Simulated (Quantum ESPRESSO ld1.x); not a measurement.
ld1.x (Quantum ESPRESSO 7.5) input

```
 &input
    zed=86.0,
    iswitch=1,
    rel=2,
    dft='SLA-NOC-PBX-NOGC',
    config='[Rn]',
    rel_dist='average',
    verbosity='high',
    lsmall=.true.,
    prefix='ld1',
    max_out_wfc=37,
    file_charge='ld1.rho',
 /
```

Command: `OMP_NUM_THREADS=1 ld1.x < ld1.in > ld1.out`

It prints (banner and zero overlaps left out):

```
     Program LD1 v.7.5 starts

     --------------------------- All-electron run ----------------------------

     dirac relativistic calculation

     atomic number is 86.00
     dft =SLA-NOC-PBX-NOGC   lsd =0 sic =0 latt =0  beta=0.20 tr2=1.0E-14
     Exchange-correlation= SLA-NOC-PBX-NOGC
                           (   1   0   3   0   0   0   0)
     mesh =2133 r(mesh) =  99.64887 a.u. xmin = -8.00 dx = 0.00800
     1 Ry =  13.60569312 eV, c = 137.03599908

     n l j   nl                  e(Ry)          e(Ha)          e(eV)
     Spin orbit split results
     1 0 0.5 1S 1( 2.00)   -7236.375356598   -3618.187678299 -98455.9024247
     2 0 0.5 2S 1( 2.00)   -1316.308268276    -658.154134138 -17909.2863534
     2 1 0.5 2P 1( 2.00)   -1266.106583515    -633.053291758 -17226.2576363
     2 1 1.5 2P 1( 4.00)   -1063.849207978    -531.924603989 -14474.4058529
     3 0 0.5 3S 1( 2.00)    -322.669800595    -161.334900297  -4390.1462869
     3 1 0.5 3P 1( 2.00)    -299.978273373    -149.989136686  -4081.4123311
     3 1 1.5 3P 1( 4.00)    -254.231224926    -127.115612463  -3458.9920286
     4 0 0.5 4S 1( 2.00)     -76.819862738     -38.409931369  -1045.1874782
     4 1 0.5 4P 1( 2.00)     -66.834074043     -33.417037022   -909.3239016
     4 1 1.5 4P 1( 4.00)     -55.334196919     -27.667098459   -752.8601025
     3 2 1.5 3D 1( 4.00)    -217.549230593    -108.774615297  -2959.9080706
     3 2 2.5 3D 1( 6.00)    -207.975564634    -103.987782317  -2829.6517095
     5 0 0.5 5S 1( 2.00)     -14.668170455      -7.334085228   -199.5706259
     5 1 0.5 5P 1( 2.00)     -11.054573026      -5.527286513   -150.4051282
     5 1 1.5 5P 1( 4.00)      -8.650302674      -4.325151337   -117.6933636
     4 2 1.5 4D 1( 4.00)     -39.220018133     -19.610009067   -533.6155310
     4 2 2.5 4D 1( 6.00)     -37.078786363     -18.539393182   -504.4825886
     6 0 0.5 6S 1( 2.00)      -1.525040986      -0.762520493    -20.7492397
     5 2 1.5 5D 1( 4.00)      -3.488337808      -1.744168904    -47.4612537
     5 2 2.5 5D 1( 6.00)      -3.164026599      -1.582013299    -43.0487749
     4 3 2.5 4F 1( 6.00)     -16.043113241      -8.021556621   -218.2776755
     4 3 3.5 4F 1( 8.00)     -15.525716938      -7.762858469   -211.2381402
     6 1 0.5 6P 1( 2.00)      -0.691322460      -0.345661230     -9.4059212
     6 1 1.5 6P 1( 4.00)      -0.433955091      -0.216977546     -5.9042598
     Averaged results
     1 0     1S 1( 2.00)   -7236.375356598   -3618.187678299 -98455.9024247
     2 0     2S 1( 2.00)   -1316.308268276    -658.154134138 -17909.2863534
     2 1     2P 1( 6.00)   -1131.268333157    -565.634166579 -15391.6897807
     3 0     3S 1( 2.00)    -322.669800595    -161.334900297  -4390.1462869
     3 1     3P 1( 6.00)    -269.480241075    -134.740120538  -3666.4654628
     4 0     4S 1( 2.00)     -76.819862738     -38.409931369  -1045.1874782
     4 1     4P 1( 6.00)     -59.167489294     -29.583744647   -805.0147022
     3 2     3D 1(10.00)    -211.805031018    -105.902515509  -2881.7542539
     5 0     5S 1( 2.00)     -14.668170455      -7.334085228   -199.5706259
     5 1     5P 1( 6.00)      -9.451726124      -4.725863062   -128.5972851
     4 2     4D 1(10.00)     -37.935279071     -18.967639536   -516.1357656
     6 0     6S 1( 2.00)      -1.525040986      -0.762520493    -20.7492397
     5 2     5D 1(10.00)      -3.293751082      -1.646875541    -44.8137665
     4 3     4F 1(14.00)     -15.747458211      -7.873729105   -214.2550839
     6 1     6P 1( 6.00)      -0.519744214      -0.259872107     -7.0714803

     final scf error:  5.3E-15 reached in  30 iterations

     Etot =  -47232.130514 Ry,  -23616.065257 Ha, -642625.873313 eV

     Ekin =   56082.295688 Ry,   28041.147844 Ha,  763038.504762 eV
     Encl = -120461.053637 Ry,  -60230.526819 Ha,-1638956.129063 eV
     Eh   =   17984.770516 Ry,    8992.385258 Ha,  244695.268532 eV
     Exc  =    -838.143080 Ry,    -419.071540 Ha,  -11403.517543 eV

     normalization and overlap integrals

     s(1S/1S) =  1.000000  <r> =   0.0150  <r2> =    0.0003  r(max) =   0.0091
     LC norm =  0.89083341 + SC norm =  0.10916659 =  1.00000000
     s(2S/2S) =  1.000000  <r> =   0.0625  <r2> =    0.0047  r(max) =   0.0536
     LC norm =  0.97461226 + SC norm =  0.02538774 =  1.00000000
     s(2P/2P) =  1.000000  <r> =   0.0510  <r2> =    0.0033  r(max) =   0.0395
     LC norm =  0.97451800 + SC norm =  0.02548200 =  1.00000000
     s(2P/2P) =  1.000000  <r> =   0.0605  <r2> =    0.0045  r(max) =   0.0472
     LC norm =  0.97792045 + SC norm =  0.02207955 =  1.00000000
     s(3S/3S) =  1.000000  <r> =   0.1625  <r2> =    0.0304  r(max) =   0.1504
     LC norm =  0.99138553 + SC norm =  0.00861447 =  1.00000000
     s(3P/3P) =  1.000000  <r> =   0.1532  <r2> =    0.0275  r(max) =   0.1400
     LC norm =  0.99143986 + SC norm =  0.00856014 =  1.00000000
     s(3P/3P) =  1.000000  <r> =   0.1703  <r2> =    0.0337  r(max) =   0.1566
     LC norm =  0.99243419 + SC norm =  0.00756581 =  1.00000000
     s(4S/4S) =  1.000000  <r> =   0.3564  <r2> =    0.1435  r(max) =   0.3374
     LC norm =  0.99696790 + SC norm =  0.00303210 =  1.00000000
     s(4P/4P) =  1.000000  <r> =   0.3563  <r2> =    0.1446  r(max) =   0.3348
     LC norm =  0.99706774 + SC norm =  0.00293226 =  1.00000000
     s(4P/4P) =  1.000000  <r> =   0.3916  <r2> =    0.1742  r(max) =   0.3685
     LC norm =  0.99745147 + SC norm =  0.00254853 =  1.00000000
     s(3D/3D) =  1.000000  <r> =   0.1475  <r2> =    0.0255  r(max) =   0.1212
     LC norm =  0.99254383 + SC norm =  0.00745617 =  1.00000000
     s(3D/3D) =  1.000000  <r> =   0.1526  <r2> =    0.0272  r(max) =   0.1261
     LC norm =  0.99280267 + SC norm =  0.00719733 =  1.00000000
     s(5S/5S) =  1.000000  <r> =   0.7695  <r2> =    0.6626  r(max) =   0.7216
     LC norm =  0.99911624 + SC norm =  0.00088376 =  1.00000000
     s(5P/5P) =  1.000000  <r> =   0.8116  <r2> =    0.7409  r(max) =   0.7510
     LC norm =  0.99920640 + SC norm =  0.00079360 =  1.00000000
     s(5P/5P) =  1.000000  <r> =   0.8959  <r2> =    0.9029  r(max) =   0.8201
     LC norm =  0.99933107 + SC norm =  0.00066893 =  1.00000000
     s(4D/4D) =  1.000000  <r> =   0.3924  <r2> =    0.1777  r(max) =   0.3569
     LC norm =  0.99765635 + SC norm =  0.00234365 =  1.00000000
     s(4D/4D) =  1.000000  <r> =   0.4034  <r2> =    0.1876  r(max) =   0.3656
     LC norm =  0.99775276 + SC norm =  0.00224724 =  1.00000000
     s(6S/6S) =  1.000000  <r> =   1.8697  <r2> =    3.9397  r(max) =   1.6449
     LC norm =  0.99983231 + SC norm =  0.00016769 =  1.00000000
     s(5D/5D) =  1.000000  <r> =   1.0588  <r2> =    1.2840  r(max) =   0.9246
     LC norm =  0.99951922 + SC norm =  0.00048078 =  1.00000000
     s(5D/5D) =  1.000000  <r> =   1.0940  <r2> =    1.3718  r(max) =   0.9471
     LC norm =  0.99954687 + SC norm =  0.00045313 =  1.00000000
     s(4F/4F) =  1.000000  <r> =   0.4045  <r2> =    0.1938  r(max) =   0.3191
     LC norm =  0.99810338 + SC norm =  0.00189662 =  1.00000000
     s(4F/4F) =  1.000000  <r> =   0.4103  <r2> =    0.1993  r(max) =   0.3242
     LC norm =  0.99814266 + SC norm =  0.00185734 =  1.00000000
     s(6P/6P) =  1.000000  <r> =   2.2503  <r2> =    5.8102  r(max) =   1.8845
     LC norm =  0.99988599 + SC norm =  0.00011401 =  1.00000000
     s(6P/6P) =  1.000000  <r> =   2.6452  <r2> =    8.1107  r(max) =   2.1590
     LC norm =  0.99991838 + SC norm =  0.00008162 =  1.00000000

     LC charge = 85.37120642 + SC charge =  0.62879358 = 86.00000000

     ------------------------ End of All-electron run ------------------------
```

Run on one thread of a shared host, so times are rough (Intel(R) Xeon(R) Processor @ 2.60GHz): 0.74 s of CPU time, 0.81 s wall, 30 iterations on 2133 mesh points.
